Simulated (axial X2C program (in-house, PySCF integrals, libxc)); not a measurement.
# CfS⁺: the levels of the configuration f9 s0

Computed with an axial X2C code built on PySCF integrals: two-component X2C with atomic mean-field Coulomb and Gaunt terms, basis Cf dyall-v3z, S dyall-v3z (cores contracted in-house). Orbitals come from Hartree–Fock averaged over the configuration Cf f9 s0; CI then distributes these electrons over the f, s shells of Cf.

R = 2.268 Å (near the minimum of the configuration average).

Active spinors (ω > 0):

```csv
shell,ω,ε (eV),character
f,5/2,-15.95,100% Cf f
f,3/2,-15.71,99% Cf f
f,1/2,-15.40,95% Cf f
f,7/2,-14.36,100% Cf f
f,5/2,-14.20,100% Cf f
f,3/2,-13.95,97% Cf f
f,1/2,-13.85,96% Cf f
s,1/2,-5.77,"70% Cf s, 14% Cf d, 11% Cf p"
```

Lowest levels of this model:

```tsv
Ω	energy (cm⁻¹)	g∥	configuration
15/2	0	19.49	100% f9
13/2	849	16.68	100% f9
11/2	1451	14.06	100% f9
9/2	1875	11.49	100% f9
7/2	2168	8.93	100% f9
5/2	2358	6.38	100% f9
3/2	2468	3.83	100% f9
1/2	2517	1.28	100% f9
13/2	7866	16.58	100% f9
11/2	8221	13.43	100% f9
9/2	8745	10.53	100% f9
5/2	9060	7.24	100% f9
7/2	9061	9.45	100% f9
3/2	9152	4.49	100% f9
1/2	9251	1.54	100% f9
11/2	9448	14.48	100% f9
9/2	9562	11.82	100% f9
7/2	9606	7.73	100% f9
5/2	10095	4.94	100% f9
3/2	10461	2.68	100% f9
1/2	10660	0.59	100% f9
1/2	10811	1.42	100% f9
3/2	11033	3.61	100% f9
5/2	11235	6.06	100% f9
7/2	11270	8.86	100% f9
9/2	11335	11.70	100% f9
11/2	13613	14.94	100% f9
```

g∥ is the magnitude of 2⟨Lz + ge Sz⟩ for the +Ω component.

Question: From Ω and g∥ of the lowest level, whose 2⟨Lz + ge Sz⟩ is positive, find ⟨Sz⟩ and ⟨Lz⟩ (ge = 2.0023).

Answer: Ω = ⟨Lz⟩ + ⟨Sz⟩ = 15/2 and ⟨Lz⟩ + ge⟨Sz⟩ = 9.745, so ⟨Sz⟩ = 2.24 and ⟨Lz⟩ = 5.26.

Occupations of the active spinors in the lowest level by ω, shell by shell in order of energy: -7/2: 0.00; -5/2: 0.97 0.03; -3/2: 0.95 0.05; -1/2: 0.83 0.17 0.00; 1/2: 0.70 0.30 0.00; 3/2: 1.00 1.00; 5/2: 1.00 1.00; 7/2: 1.00. The leading determinant has weight 0.55 among 208.

This point took 6.1 s on 1 thread of Arm Neoverse N1, on a shared host.

Dynamic correlation is missing, so gaps between terms are too wide and other configurations may lie lower; the lowest level listed is that of this model, not necessarily the ground state. At most 4 roots were kept for each Ω > 0 (twice that for Ω = 0) within 2.2 eV of the lowest, so higher up levels can be missing between those listed; levels with Ω > 0 are doubly degenerate and listed once, Ω = 0 levels singly. States that fill the shells left empty in the average are placed too high.
